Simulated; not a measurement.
The numbers below are computed, except where a source is named.
Neutral moscovium, configuration [Rn] 5f14 6d10 7s2 7p3 (a chosen configuration; the ground configuration is not known). Level of theory: scalar-relativistic Kohn-Sham, RPBE, spin-unpolarised, spherical densities, point nucleus (a radial shooting solver on a logarithmic mesh with Libxc functionals).

Local quantities along the radius. ELF = 1/(1 + alpha^2) is the electron localisation function; alpha = (tau - tau_W)/tau_unif compares the Pauli kinetic energy density with that of the uniform gas. tau is taken from the large components.

r (bohr)     ELF    alpha
0.0006014  1.000  0.01039
0.0007058  1.000  0.01192
0.0008349  1.000  0.01389
0.0009797  1.000  0.01623
0.00115    1.000  0.01916
0.001349   0.999  0.02291
0.001583   0.999  0.02780
0.001858   0.999  0.03430
0.00218    0.998  0.04314
0.002559   0.997  0.05547
0.003027   0.995  0.07419
0.003552   0.990   0.1007
0.004168   0.981   0.1408
0.004892   0.960   0.2031
0.00574    0.917   0.3013
0.006736   0.828   0.4555
0.007905   0.680   0.6867
0.009277   0.504   0.9922
0.01097    0.370    1.306
0.01288    0.329    1.427
0.01511    0.377    1.286
0.01774    0.498    1.004
0.02081    0.638   0.7532
0.02442    0.732   0.6045
0.02866    0.759   0.5633
0.03363    0.711   0.6378
0.03979    0.566   0.8762
0.04669    0.402    1.220
0.05479    0.349    1.367
0.0643     0.448    1.109
0.07546    0.612   0.7963
0.08855    0.693   0.6660
0.1039     0.638   0.7539
0.1219     0.455    1.095
0.1442     0.342    1.386
0.1693     0.464    1.076
0.1986     0.649   0.7356
0.2331     0.696   0.6611
0.2736     0.568   0.8723
0.321      0.337    1.403
0.3767     0.335    1.410
0.4421     0.557   0.8925
0.523      0.649   0.7351
0.6137     0.579   0.8524
0.7202     0.467    1.068
0.8452     0.436    1.137
0.9918     0.501   0.9989
1.164      0.560   0.8859
1.366      0.557   0.8910
1.603      0.515   0.9701
1.896      0.464    1.075
2.225      0.420    1.175
2.611      0.385    1.265
3.064      0.365    1.320
3.596      0.356    1.345
4.22       0.328    1.430
4.952      0.255    1.708
5.811      0.153    2.354
6.874      0.062    3.880
8.067      0.017    7.543
9.467      0.003    17.93
11.11      0.000    52.61

On this mesh the ELF has minima near r = 0.013, 0.055, 0.14, 0.38, 0.85 bohr, which separate the shells, and maxima near 0.029 (0.76), 0.089 (0.69), 0.23 (0.70), 0.52 (0.65), 1.2 (0.56).

Time and hardware: the calculation behind this took 0.22 s of wall time on one thread (processor not recorded).
